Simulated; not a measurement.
Species: the dysprosium ion Dy40+. Configuration: [Ar] 3d8. Method: Dirac Kohn-Sham, BP86, spin-unpolarised, spherical densities, finite nucleus; open shells fill j = l - 1/2 first; Fermi nuclear charge, rms radius 5.2218 fm; computed with a radial shooting solver on a logarithmic mesh with Libxc functionals.

Unscreened Slater integrals over Kohn-Sham orbitals (hartree). Large and small components are both included. Empty in this configuration: 4s1/2.

integral,value
"F0(3d5/2,3d5/2)",4.4563
"F2(3d5/2,3d5/2)",2.2869
"F4(3d5/2,3d5/2)",1.4751
"F0(3d5/2,3d3/2)",4.4968
"F2(3d5/2,3d3/2)",2.2998
"G2(3d5/2,3d3/2)",2.2678
"G4(3d5/2,3d3/2)",1.4623
"F0(3d5/2,3p3/2)",4.1348
"F2(3d5/2,3p3/2)",1.9843
"G1(3d5/2,3p3/2)",2.1227
"G3(3d5/2,3p3/2)",1.4148
"F0(3d5/2,3p1/2)",4.2640
"G3(3d5/2,3p1/2)",1.5128
"F0(3d5/2,4s1/2)",2.5075
"G2(3d5/2,4s1/2)",0.23975
"F0(3d3/2,3d3/2)",4.5389
"F2(3d3/2,3d3/2)",2.3146
"F0(3d3/2,3p3/2)",4.1661
"F2(3d3/2,3p3/2)",1.9798
"G1(3d3/2,3p3/2)",2.0934
"G3(3d3/2,3p3/2)",1.3951
"F0(3d3/2,3p1/2)",4.2988
"G1(3d3/2,3p1/2)",2.3081
"F0(3d3/2,4s1/2)",2.5160
"G2(3d3/2,4s1/2)",0.23772
"F0(3p3/2,3p3/2)",3.9455
"F2(3p3/2,3p3/2)",1.9767
"F0(3p3/2,3p1/2)",4.0500
"G2(3p3/2,3p1/2)",1.9912
"F0(3p3/2,4s1/2)",2.4571
"G1(3p3/2,4s1/2)",0.25390
"F0(3p1/2,3p1/2)",4.1670
"F0(3p1/2,4s1/2)",2.4838
"G1(3p1/2,4s1/2)",0.25699
"F0(4s1/2,4s1/2)",2.0003

The calculation behind this took 0.12 s on one thread (processor not recorded).
